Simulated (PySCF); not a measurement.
**Computed properties of Ga2(mu-H)2(Cl)4 (Cl₄Ga₂H₂), SMILES [Cl][GaH][Cl].[Cl][GaH][Cl] (of the two monomers; the molecule is their bridged dimer), neutral, multiplicity 1**

Ga2(mu-H)2(Cl)4 (Cl₄Ga₂H₂), SMILES [Cl][GaH][Cl].[Cl][GaH][Cl] (of the two monomers; the molecule is their bridged dimer), neutral, multiplicity 1. Geometry optimised at r2SCAN-D4/def2-SVP. The isomer is the one that the SMILES or the coordinates give; other isomers of the formula were not compared. Other conformers were not sampled. All values are computed for the isolated molecule unless a solvent is named; none is compared with measurement here.

**Structure.** The optimised structure has D2h symmetry. All 18 harmonic modes at r2SCAN-D4/def2-SVP (PySCF) are real, so it is a minimum.

**Vibrations.** The strongest infrared lines (harmonic, unscaled, degenerate partners summed) lie at 1306 cm⁻¹ (1236 km/mol, H 99 %), 1358 cm⁻¹ (154 km/mol, H 98 %), 477 cm⁻¹ (124 km/mol, Cl 56 %, Ga 44 %). The softest mode is at 40 cm⁻¹ and the zero-point energy is 13.4 kcal/mol.

**Electronic structure.** M06-2X/def2-TZVP (PySCF) places the frontier levels at -10.60 and -1.55 eV, a gap of 9.05 eV, and gives a dipole moment of 0.00 D and a mean polarisability of 100.1 bohr³.

**Excitations.** TDA-ωB97X/def2-SVPD (PySCF) has S1 at 5.98 eV (207 nm, f = 0.000, dark); the most intense of the 10 singlets computed lies at 7.77 eV (f = 0.31). T1 (TDA) is at 5.54 eV, 0.44 eV under S1. No vertical singlet excitation falls in the visible range (under 3.1 eV).

**NMR.** GIAO shifts at PBE0/pcSseg-1 (PySCF) (non-relativistic, atoms alike by connectivity averaged): ¹H at 6.0 ppm against TMS. Without spin–orbit terms, shifts of atoms bonded to Cl or Br come out too high.
